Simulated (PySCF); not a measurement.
Isomers of C7H12O2, one GFN2-xTB conformer each. Single-point energies are computed at PBE0/pcSseg-1 (PySCF, gas phase, no added dispersion term), electronic only.

Question: Rank them by PBE0/pcSseg-1 energy, lowest first (kJ/mol).
A. `[CH2:1]=[C:2]([O:3][CH3:4])[C:5](=[O:6])[CH2:7][CH2:8][CH3:9]` with C1–C2–O3–C4 0°, C1–C2–C5–O6 0°, C2–C5–C7–C8 180°, C5–C7–C8–C9 180°
B. `[CH3:1][O:2][CH2:3][C@@H:4]1[CH2:5][C:6](=[O:7])[C@H:8]1[CH3:9]` with C1–O2–C3–C4 179°, O2–C3–C4–C5 52°, C3–C4–C5–C6 -130°, C4–C5–C6–O7 -165°, C5–C6–C8–C9 -132°, C3–C4–C8–C6 130°
C. `[CH2:1]=[C:2]([CH3:3])[C:4](=[O:5])[O:6][CH:7]([CH3:8])[CH3:9]` with C1–C2–C4–O5 -1°, C2–C4–O6–C7 179°, C4–O6–C7–C8 -109° (isopropyl methacrylate)

Answer: C (0.0), A (91.3), B (105.0).

As drawn, the lowest has a C(=O)–O unit and a C=C bond outside aromatic rings, which the highest lacks; the highest has a four-membered ring, which the lowest lacks. GFN2-xTB itself gives, in the same order: 0.0, 77.5, 50.4. Both levels put the same isomer lowest; measured from each level's own lowest isomer, the values differ by up to 54.6 kJ/mol (COC[C@@H]1CC(=O)[C@H]1C: 50.4 against 105.0).

Q: Which frontier levels, dipoles and rotational constants go with these structures?

A: 
```csv
SMILES,"HOMO (eV, PBE0/pcSseg-1)",LUMO (eV),dipole (D),"A, B, C (MHz)"
C=C(C)C(=O)OC(C)C,-7.70,-1.05,2.04,"2982, 957.5, 858.8"
C=C(OC)C(=O)CCC,-7.07,-1.30,3.43,"2858, 884.2, 686.8"
COC[C@@H]1CC(=O)[C@H]1C,-6.86,-0.34,4.39,"2806, 974.3, 866.1"
```

Cost: 3 timed runs behind this (PBE0/pcSseg-1 NMR shielding; inputs of 21 atoms) took 37 to 90 s of wall time each, on one thread of Arm Neoverse V1 or Intel Xeon at 2.7 GHz (where recorded). Some hosts were shared with other jobs.
